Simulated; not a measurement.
A set of 12 reactions (ligand exchange), with CCSD(T)/CBS values in kJ/mol:

| reaction | ΔE |
| --- | --- |
| `C=[N][SbH][SiH2]O` + `[AsH3]` → `O[SiH2][AsH2]` + `C=[N][SbH2]` | -5.1 |
| `BS[SiH2]BC` + CH₃SH → `BSC` + `CB[SiH2]S` | -14.0 |
| `N[SiH2][NH][GeH2][NH2]` + `OBF` → `[NH2][GeH2][O]BF` + `N[SiH2]N` | -19.8 |
| `[NH2][GaH][SiH2]O` + `N[Si](O)(Cl)Cl` → `O[SiH2]N[Si](O)(Cl)Cl` + `[NH2][GaH2]` | -71.1 |
| `CC(Cl)BN` + `O[SiH2]F` → `NBO[SiH2]F` + `CCCl` | -117.4 |
| `[NH2][GaH][SiH3]` + `[OH][Ge][OH]` → `[OH][Ge][O][SiH3]` + `[NH2][GaH2]` | -85.2 |
| `NBCBr` + `[SiH3][SeH]` → `NB[Se][SiH3]` + `CBr` | -45.8 |
| `OC/C(O)=N\[SiH3]` + CH₃NH₂ → `CN[SiH3]` + `N=C(O)CO` | 4.2 |
| `C=[N][SbH][SiH2]O` + `S[SiH2]Cl` → `O[SiH2]S[SiH2]Cl` + `C=[N][SbH2]` | -56.2 |
| `[Cl][Ga]([Cl])[Cl]` + HBr → `[Cl][Ga]([Cl])[Br]` + HCl | -13.1 |
| `OB(O)[Te]C(F)(F)F` + `CC[TeH]` → `CC[Te]B(O)O` + `FC(F)(F)[TeH]` | 8.5 |
| `BC(=C)O[SiH2]F` + `[CH3][Al]([CH3])[NH2]` → `B[NH][Al]([CH3])[CH3]` + `C=CO[SiH2]F` | -109.5 |

Isolated molecules relaxed with PBE0-D4/def2-TZVP; ΔE leaves out vibrations. CCSD(T)/CBS adds triple-zeta CCSD(T) − MP2 to the extrapolated MP2 energy (def2 sets, frozen cores). This one scheme is used for every species. DFT in def2-TZVPP. B3LYP here is the variant with VWN-RPA as its local correlation; programs differ in this. Elements past krypton have def2 core potentials. For As, Br, Ga, Ge, Sb, Se, Te outer-core shells are correlated without core-valence functions, which leaves a few kJ/mol of doubt a bond. Scalar relativity is left out up to krypton. One conformer a species, not always the lowest.

Task: Give the mean, mean absolute and largest difference (level minus CCSD(T)/CBS, kJ/mol) for: PBE-D4, r2SCAN-D4, PBE0-D4, B3LYP-D4, ωB97M-V, B2PLYP, PBE, PBE0, B3LYP, CCSD/def2-TZVPP, CCSD(T)/def2-TZVPP, HF/def2-QZVPP, MP2/def2-QZVPP, HF/CBS(def2). (Best estimate.)

Result: The calculation gave: 
| level | mean | mean absolute | largest |
| --- | --- | --- | --- |
| PBE-D4 | 4.6 | 5.0 | 21.9 |
| r2SCAN-D4 | -0.2 | 2.0 | -4.2 |
| PBE0-D4 | 2.1 | 2.6 | 13.4 |
| B3LYP-D4 | -0.1 | 1.6 | -4.6 |
| ωB97M-V | -1.4 | 3.0 | -5.9 |
| B2PLYP | -1.9 | 2.7 | -6.3 |
| PBE | 4.2 | 5.5 | 22.5 |
| PBE0 | 1.7 | 3.7 | 13.8 |
| B3LYP | -0.7 | 4.5 | -9.4 |
| CCSD/def2-TZVPP | -2.0 | 2.5 | -5.7 |
| CCSD(T)/def2-TZVPP | -1.2 | 1.4 | -3.0 |
| HF/def2-QZVPP | -7.8 | 9.5 | -30.1 |
| MP2/def2-QZVPP | -2.3 | 2.8 | -8.9 |
| HF/CBS(def2) | -7.8 | 9.6 | -30.5 |

The largest T1 diagnostic in the set is 0.015, for `C=[N][SbH2]` (customary mark 0.02).

CCSD(T)/CBS is a level of theory with its own doubt, and the functionals carry their triple-zeta basis error, so these figures describe this set and don't rank the functionals.

Wall times of runs on species here (2 to 14 atoms): PBE-D4/def2-TZVPP single point (45 runs), 0.25 to 8.5 s each on 2 to 4 threads, plus one NVIDIA H100 GPU for 5 of the runs; B3LYP-D4/def2-TZVPP single point (45 runs), 0.25 to 12 s each on 2 to 4 threads, plus one NVIDIA H100 GPU for 5 of the runs; B97M-V/def2-TZVPP single point (29 runs), 0.7 to 20 s each on 2 to 4 threads; MP2/def2-QZVPP single point (37 runs), 3.6 to 50 s each on 2 to 4 threads, plus one NVIDIA H100 GPU for 6 of the runs; PBE0-D4/def2-TZVP relaxation (45 runs), 0.65 s to 2.6 min each on 2 to 4 threads, plus one NVIDIA H100 GPU for 7 of the runs; PBE0-D4/def2-TZVP vibrational analysis (29 runs), 1.5 s to 3.5 min each on 2 to 4 threads. They ran on various AMD EPYC, Arm Neoverse and Intel Xeon processors (where recorded). Some hosts and some GPUs were shared with other jobs. The program was a development build.
